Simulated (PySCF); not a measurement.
A PySCF script (with the pyscf-properties extension) for the NMR shieldings of `B(OC)(CC(C)=S)OC`, C5H11BO2S, on a GFN2-xTB geometry:

```python
import basis_set_exchange as bse
import numpy as np
from pyscf import gto, dft
from pyscf.prop import nmr

atoms = """
C    -1.567709    1.818924   -1.187057
O    -1.564736    0.658128   -0.384333
B    -0.503572    0.181307    0.292735
C     0.972550    0.870665    0.314657
C     1.769702    0.222171   -0.750873
C     2.437661   -1.060077   -0.395372
S     1.874066    0.842252   -2.256054
O    -0.619098   -0.966891    0.992339
C    -1.823150   -1.707360    1.036158
H    -2.524804    1.846536   -1.707898
H    -1.467468    2.714080   -0.567970
H    -0.754965    1.794033   -1.915007
H     0.894972    1.942276    0.137383
H     1.424820    0.687947    1.288540
H     1.748837   -1.689318    0.167212
H     2.784452   -1.580480   -1.284593
H     3.297606   -0.855041    0.244605
H    -2.026464   -2.156214    0.061640
H    -1.696155   -2.488590    1.785486
H    -2.661694   -1.063669    1.305974
"""
names = dict.fromkeys(["C", "O", "B", "S", "H"], "pcSseg-1")
basis = {el: gto.basis.parse(bse.get_basis(n, elements=[el], fmt="nwchem")) for el, n in names.items()}
mol = gto.M(atom=atoms, basis=basis, charge=0, verbose=0)
mf = dft.RKS(mol, xc="PBE0")
mf.grids.level = 2
mf.grids.alignment = dft.numint.BLKSIZE   # the property module wants whole blocks of grid points
mf.conv_tol = 1e-9
mf.kernel()

calc = nmr.RKS(mf)   # GIAO
C = mf.mo_coeff
Co = C[:, mf.mo_occ > 0]
resp = mf.gen_response(singlet=True, hermi=2)
def vind(x):   # induced exchange potential for any number of trial vectors
    d = np.einsum("pi,xij,qj->xpq", C, 2 * x.reshape(-1, C.shape[1], Co.shape[1]), Co, optimize=True)
    return np.einsum("xpq,pi,qj->xij", resp(d - d.transpose(0, 2, 1)), C, Co, optimize=True).ravel()
mo1, _ = nmr.rhf.solve_mo1(calc, with_cphf=vind)
sigma = calc.kernel(mo1)
for i, s in enumerate(sigma):   # ppm
    print("%2d %-2s %9.2f" % (i, mol.atom_pure_symbol(i), np.trace(s) / 3))
```

Problem. What does it print?

Solution. 
```
 0 C     131.13
 1 O     224.52
 2 B      76.69
 3 C     133.76
 4 C     -87.27
 5 C     142.34
 6 S    -362.27
 7 O     230.82
 8 C     133.00
 9 H      27.87
10 H      27.88
11 H      26.69
12 H      28.13
13 H      28.48
14 H      28.16
15 H      28.74
16 H      28.91
17 H      28.01
18 H      27.95
19 H      27.76
```

These numbers come from an equivalent density-fitted implementation of the same equations, which agrees with the script to about 0.01 ppm for H and up to a few tenths of a ppm for heavy atoms, so last digits may differ.

Size and cost of the density-fitted run: 215 basis functions, 87 s wall time on 1 thread of an Arm Neoverse N1, shared host; peak memory 1 GiB.
